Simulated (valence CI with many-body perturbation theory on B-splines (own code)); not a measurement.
**Cm¹³⁺: electric-dipole lines**

Computed by relativistic CI+MBPT: five valence electrons over a frozen Dirac-Fock core [Xe] 4f14 5d10, radial functions for each j: 7 s, 7 p, 7 d, 7 f, 4 g, 2 h, with the one-electron correlation potential Σ1, the two-electron term Σ2, the three-electron term Σ3, Breit, model QED; selected CI, second order for the rest, scaled by the run's own slope (own B-spline code, finite nucleus).

No measured spectrum was set against this ion. As an estimate, terms of the open shell hold to a few per cent of their energy, and close levels can change places; configurations with another count of f electrons can be misplaced by thousands of cm⁻¹. Among the levels kept, up to 1600 cm⁻¹ of a level comes from second order outside the variational space, and about a tenth of that is noise between levels of different J, which matters for small intervals.

Lines 101 to 150 of 484 in falling wavelength, among levels below 385840 cm⁻¹, chosen from the strongest by gf and those to the six lowest levels. Wavelengths and rates use the calculated energies, so an error of 2000 cm⁻¹ moves a line at 52.76 nm by 1.1 % and its rate by three times that or more. Electric multipoles are in the length gauge, E1 and E2 with the static RPA response of the core. Weak lines are less certain than strong ones. Lines between different terms over intervals too small for the method are left out, as are lines whose strength nearly cancels. Where a level lies close to another of its J and parity, the split of strength between their lines is uncertain. The highest levels of a list are the least certain.

Levels are named by their leading jj configuration (3d3/2^4 stands for four electrons in 3d with j = 3/2), which in mixed levels can hold well under half, so a name can repeat and another be missing. Letters in brackets count levels of one name in rising energy.

```csv
λ vac (nm),Upper,Lower,A (s⁻¹),S (a.u.) with core polarisation,S without
52.76,(5f5/2 5f7/2^2 6s 6p1/2) J=17/2,(5f5/2 5f7/2^2 6s^2) J=15/2,1.36e+09,1.78e+00,2.56e+00
52.76,(5f5/2^2 5f7/2 6s 6p1/2) J=7/2 [d],(5f5/2^2 5f7/2 6s^2) J=7/2 [b],1.41e+08,8.16e-02,1.18e-01
52.70,(5f5/2^2 5f7/2 6s 6p1/2) J=3/2 [d],(5f7/2 6s^2 6p1/2 6p3/2) J=3/2,8.00e+07,2.31e-02,3.43e-02
52.66,(5f5/2 5f7/2^2 6s 6p1/2) J=7/2,(5f5/2^2 5f7/2 6s^2) J=7/2 [a],8.88e+07,5.12e-02,7.40e-02
52.66,(5f5/2 6s 6p1/2^2 6p3/2) J=7/2,(5f5/2 6s^2 6p1/2 6p3/2) J=5/2 [b],1.45e+08,8.36e-02,1.25e-01
52.65,(5f5/2^3 6s 6p1/2) J=7/2,(5f5/2 6s^2 6p1/2 6p3/2) J=9/2,5.00e+07,2.88e-02,4.02e-02
52.62,(5f5/2^2 5f7/2 6s 6p1/2) J=5/2 [c],(5f5/2^2 5f7/2 6s^2) J=3/2 [a],1.11e+08,4.79e-02,6.91e-02
52.59,(5f5/2 6s 6p1/2^2 6p3/2) J=5/2,(5f5/2 6s^2 6p1/2 6p3/2) J=7/2 [b],7.49e+07,3.23e-02,4.75e-02
52.59,(5f5/2 5f7/2 6s 6p1/2^2) J=11/2 [a],(5f5/2 5f7/2 6s^2 6p1/2) J=13/2,1.26e+08,1.08e-01,1.60e-01
52.58,(5f5/2 5f7/2 6s 6p1/2^2) J=11/2 [a],(5f7/2^2 6s^2 6p1/2) J=11/2,5.34e+07,4.60e-02,6.68e-02
52.57,(5f7/2 6s 6p1/2^2 6p3/2) J=11/2,(5f7/2 6s^2 6p1/2 6p3/2) J=11/2,3.52e+08,3.03e-01,4.53e-01
52.54,(5f5/2^2 5f7/2 6s 6p1/2) J=9/2 [d],(5f5/2^2 5f7/2 6s^2) J=7/2 [a],3.34e+08,2.39e-01,3.44e-01
52.53,(5f5/2^2 6s 6p1/2^2) J=9/2,(5f5/2 5f7/2 6s^2 6p1/2) J=9/2 [a],1.53e+08,1.10e-01,1.59e-01
52.52,(5f5/2 5f7/2^2 6s 6p1/2) J=7/2,(5f5/2^2 5f7/2 6s^2) J=5/2 [a],9.62e+07,5.50e-02,7.97e-02
52.51,(5f5/2^2 5f7/2 6s 6p1/2) J=3/2 [c],(5f7/2 6s^2 6p1/2 6p3/2) J=5/2 [b],1.41e+08,4.02e-02,6.02e-02
52.49,(5f5/2^2 5f7/2 6s 6p1/2) J=11/2 [b],(5f5/2 5f7/2^2 6s^2) J=13/2 [a],8.34e+07,7.14e-02,1.04e-01
52.48,(5f5/2 6s 6p1/2^2 6p3/2) J=7/2,(5f5/2 6s^2 6p1/2 6p3/2) J=9/2,3.95e+08,2.25e-01,3.33e-01
52.42,(5f5/2^2 5f7/2 6s 6p1/2) J=9/2 [c],(5f5/2^2 5f7/2 6s^2) J=9/2,9.02e+07,6.41e-02,9.30e-02
52.40,(5f5/2^2 5f7/2 6s 6p1/2) J=3/2 [b],(5f5/2^3 6s^2) J=5/2,9.67e+07,2.75e-02,4.01e-02
52.38,(5f5/2^2 5f7/2 6s 6p1/2) J=7/2 [c],(5f5/2^3 6s^2) J=5/2,4.22e+08,2.39e-01,3.45e-01
52.37,(5f5/2 6s 6p1/2^2 6p3/2) J=1/2,(5f5/2 6s^2 6p1/2 6p3/2) J=3/2 [b],8.68e+08,1.23e-01,1.83e-01
52.33,(5f5/2^2 6s 6p1/2^2) J=9/2,(5f5/2 5f7/2 6s^2 6p1/2) J=11/2 [a],2.71e+08,1.92e-01,2.84e-01
52.28,(5f5/2^2 5f7/2 6s 6p1/2) J=5/2 [b],(5f5/2^3 6s^2) J=5/2,1.87e+08,7.92e-02,1.16e-01
52.24,(5f5/2 5f7/2 6s 6p1/2^2) J=3/2 [b],(5f7/2^2 6s^2 6p1/2) J=5/2,2.63e+08,7.40e-02,1.08e-01
52.20,(5f5/2^2 6s 6p1/2^2) J=7/2,(5f5/2^2 6s^2 6p1/2) J=7/2,7.52e+08,4.23e-01,6.16e-01
52.09,(5f5/2 5f7/2 6s 6p1/2^2) J=7/2 [b],(5f7/2^2 6s^2 6p1/2) J=9/2,2.34e+08,1.31e-01,1.92e-01
52.07,(5f5/2^2 5f7/2 6s 6p1/2) J=9/2 [a],(5f5/2 6s^2 6p1/2 6p3/2) J=9/2,1.29e+08,8.98e-02,1.29e-01
52.01,(5f5/2^2 5f7/2 6s 6p1/2) J=5/2 [d],(5f5/2^2 5f7/2 6s^2) J=7/2 [a],5.83e+07,2.43e-02,3.53e-02
52.01,(5f5/2^2 5f7/2 6s 6p1/2) J=11/2 [b],(5f7/2 6s^2 6p1/2 6p3/2) J=11/2,2.75e+08,2.29e-01,3.38e-01
51.99,(5f7/2 6s 6p1/2^2 6p3/2) J=9/2,(5f5/2^2 5f7/2 6s^2) J=7/2 [a],5.81e+07,4.03e-02,5.77e-02
51.97,(5f5/2^2 5f7/2 6s 6p1/2) J=5/2 [e],(5f5/2^2 5f7/2 6s^2) J=7/2 [a],8.34e+07,3.47e-02,5.00e-02
51.97,(5f5/2^3 6s 6p1/2) J=3/2 [c],(5f5/2^3 6s^2) J=5/2,3.48e+08,9.65e-02,1.40e-01
51.95,(5f5/2 5f7/2 6s 6p1/2^2) J=3/2 [a],(5f5/2 5f7/2 6s^2 6p1/2) J=3/2 [b],5.76e+08,1.59e-01,2.32e-01
51.91,(5f5/2^2 5f7/2 6s 6p1/2) J=5/2 [c],(5f5/2^3 6s^2) J=5/2,2.10e+08,8.71e-02,1.25e-01
51.90,(5f5/2^2 5f7/2 6s 6p1/2) J=15/2,(5f5/2 5f7/2^2 6s^2) J=15/2,1.70e+08,1.88e-01,2.71e-01
51.87,(5f5/2^2 6s 6p1/2^2) J=7/2,(5f5/2^2 6s^2 6p1/2) J=5/2,1.93e+07,1.07e-02,1.50e-02
51.84,(5f5/2^2 5f7/2 6s 6p1/2) J=3/2 [d],(5f7/2 6s^2 6p1/2 6p3/2) J=5/2 [b],2.10e+08,5.78e-02,8.79e-02
51.84,(5f5/2^2 5f7/2 6s 6p1/2) J=5/2 [e],(5f5/2^2 5f7/2 6s^2) J=5/2 [a],5.12e+08,2.11e-01,3.07e-01
51.83,(5f5/2^2 6s 6p1/2^2) J=5/2,(6s^2 6p1/2^2 6p3/2) J=3/2,1.91e+08,7.85e-02,1.14e-01
51.78,(5f5/2^2 5f7/2 6s 6p1/2) J=11/2 [c],(5f5/2^2 5f7/2 6s^2) J=9/2,7.87e+08,6.47e-01,9.34e-01
51.73,(5f5/2^2 5f7/2 6s 6p1/2) J=5/2 [b],(5f5/2^3 6s^2) J=3/2,8.34e+07,3.42e-02,4.96e-02
51.71,(5f5/2^2 5f7/2 6s 6p1/2) J=3/2 [c],(5f5/2^2 5f7/2 6s^2) J=5/2 [a],8.06e+07,2.20e-02,3.18e-02
51.71,(5f5/2 5f7/2 6s 6p1/2^2) J=7/2 [a],(5f5/2 5f7/2 6s^2 6p1/2) J=7/2 [b],7.62e+07,4.16e-02,6.09e-02
51.70,(5f5/2^3 6s 6p1/2) J=7/2,(5f5/2^3 6s^2) J=9/2,8.32e+08,4.54e-01,6.65e-01
51.69,(5f5/2^3 6s 6p1/2) J=3/2 [a],(5f5/2 6s^2 6p1/2 6p3/2) J=3/2 [a],1.58e+08,4.32e-02,6.43e-02
51.67,(5f7/2 6s 6p1/2^2 6p3/2) J=7/2,(5f5/2^3 6s^2) J=5/2,1.86e+08,1.01e-01,1.47e-01
51.61,(5f5/2 6s 6p1/2^2 6p3/2) J=3/2,(5f5/2 6s^2 6p1/2 6p3/2) J=5/2 [b],3.91e+08,1.06e-01,1.59e-01
51.55,(5f5/2^2 5f7/2 6s 6p1/2) J=7/2 [d],(5f5/2^2 5f7/2 6s^2) J=7/2 [a],4.40e+08,2.38e-01,3.46e-01
51.54,(5f5/2 6s 6p1/2^2 6p3/2) J=7/2,(5f5/2^3 6s^2) J=9/2,2.12e+08,1.15e-01,1.64e-01
51.51,(5f5/2^2 5f7/2 6s 6p1/2) J=7/2 [c],(5f7/2 6s^2 6p1/2 6p3/2) J=7/2 [b],5.78e+07,3.12e-02,4.55e-02
```

Cost: the run behind this needed 20 min of wall time on one thread of Intel Xeon at 2.3 GHz. The host was shared with other jobs.
